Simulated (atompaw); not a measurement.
Before and after: PAW (atompaw) potential for Ra (Z = 88)

atompaw 4.2.0.5 input, output lines left out:

```
Ra 88
GGA-PBE scalarrelativistic loggrid 2001 logderivrange -5 5 251
7 7 6 4 0 0
7 1 0
6 2 0
0 0 0
c
c
c
c
c
v
v
c
c
c
c
v
v
c
c
c
v
c
2
3.00 2.40 2.85 2.85
n
n
y
2.7
n
custom rrkj gramschmidtortho sinc
bessel
2.85
2.35
3.00
3.00
3.00
3.00
```

Change: local potential bessel scheme, radius 2.54 bohr.

Cutoffs: the cutoffs (Ry, on a coarse ladder) from which the occupation-weighted sum of valence levels, in a spherical-Bessel basis at the reference potential, stays within 10 and 1 mRy of its value at 400 Ry; they do not see the model core or the augmentation charge, which bear on the density cutoff.

Q: What does the change do?

A: The potential gets neither clearly harder nor softer (8 Ry and 15 Ry → 8 Ry and 15 Ry); the range in which the s phases agree narrows (upper end 4.8 → 2.9); neither file shows a bound ghost.

| quantity | base | changed |
| --- | --- | --- |
| cutoff, loose | 8 Ry | 8 Ry |
| cutoff, tight | 15 Ry | 15 Ry |
| bound ghosts | none | none |
| s: phases at 3.02 bohr within 0.05 rad from the reference energy up to (Ry; the scan ends near 5) | 4.8 | 2.9 |
| p: phases at 3.02 bohr within 0.05 rad from the reference energy up to (Ry; the scan ends near 5) | 1.4 | 1.0 |
| d: phases at 3.02 bohr within 0.05 rad from the reference energy up to (Ry; the scan ends near 5) | 3.8 | 3.6 |
| lowest overlap eigenvalue by channel | s 0.04, p 0.15, d 0.53 | s 0.25, p 0.20, d 0.42 |

 The cutoffs see the waves, projectors and local potential, not the compensation charge or the core.

Two timed runs behind this took 13 s of wall time each, on one thread (processor not recorded).
